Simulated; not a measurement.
Fractional charge and spin in the 7s shell of uranium: the spin-up occupation runs from 0 to 1 and the spin-down occupation from 0 to 1; the fullest corner is U+, [Rn] 5f(up 1.5, down 1.5) 7s(up 1, down 1). Calculated with a radial shooting solver on a logarithmic mesh with Libxc functionals: scalar-relativistic Kohn-Sham, PBEsol, spin-polarised, spherical densities, finite nucleus; Fermi nuclear charge, rms radius of each element as measured or else 0.836 A^(1/3) + 0.57 fm. Energy (eV) minus the two flat planes that join the four corners (they meet along the diagonal where the two added fractions sum to one electron); zero is where a piecewise linear energy would lie.

\begin{tabular}{lrrrrr}
down \ up & 0 & 0.25 & 0.5 & 0.75 & 1 \\ \hline
0 & 0.000 & -0.527 & -0.700 & -0.525 & 0.000 \\
0.25 & -0.527 & -0.638 & -0.404 & 0.171 & -0.490 \\
0.5 & -0.700 & -0.404 & 0.229 & -0.381 & -0.652 \\
0.75 & -0.525 & 0.171 & -0.381 & -0.600 & -0.489 \\
1 & 0.000 & -0.490 & -0.652 & -0.489 & 0.000 \\
\end{tabular}

Corners above the fullest one (they belong to U2+ and the next ion): (up 1, down 0) 12.557 eV, (up 0, down 1) 12.557 eV, (up 0, down 0) 31.431 eV. With half an added electron in each spin the energy lies 0.229 eV from the planes, and with half an added electron in spin up alone -0.700 eV. The planes are only a guide here: the flat-plane condition holds for ground states with one frontier orbital, while other shells are open and held unpolarised.

Time and hardware: 15 timed runs behind this took 0.5 to 0.58 s of wall time each (median 0.52 s), on one thread (processor not recorded).
